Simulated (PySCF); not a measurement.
ClGeH3Se. Atoms are numbered in the order given.

```xyz
6

Se     0.8223    -0.6375     0.0000
Cl    -1.0454    -1.8033     0.0000
Ge    -0.2746     1.4593     0.0000
H     -1.1332     1.5721     1.2667
H      0.8689     2.4886     0.0000
H     -1.1332     1.5721    -1.2667
```
Charge 0, spin multiplicity 1.

The structure is a stationary point at PBE0-D3(BJ)/def2-SVP.

The numbers are results of PySCF with CAM-B3LYP/def2-TZVPD, not measurements.

Atomic charges (e):

| atom | IAO | meta-Löwdin |
|---|---|---|
| Se1 | ___ | 0.04 |
| Cl2 | ___ | -0.23 |
| Ge3 | ___ | 0.33 |
| H4 | ___ | -0.05 |
| H5 | ___ | -0.05 |
| H6 | ___ | -0.05 |

Problem. Complete the blanks. (The exact figures need the calculation; the answer reports its results.)

Solution. 
- Se1, IAO: 0.04
- Cl2, IAO: -0.23
- Ge3, IAO: 0.43
- H4, IAO: -0.07
- H5, IAO: -0.08
- H6, IAO: -0.07
